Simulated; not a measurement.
Q: Name a neutral molecule of C, Cl, Si and H with LUMO energy (ωB97M-V/def2-TZVPP) between 1.85 and 2.15 eV and HOMO–LUMO gap (ωB97M-V/def2-TZVPP) between 12.25 and 12.55 eV (PBE0-D4/def2-TZVP geometry).

A: `[SiH3]C1(Cl)CC1` (2.13 eV, 12.26 eV); `CC([SiH3])CCl` (1.98 eV, 12.49 eV); `C[SiH2]CCCl` (2.03 eV, 12.48 eV). Other molecules can fit too; these were computed, each in one conformer that needn't be the lowest.

Wall-clock time of a run on species here: PBE0-D4/def2-TZVP vibrational analysis, 3.3 min. It ran on 4 threads (processor not recorded). Development build of the program.
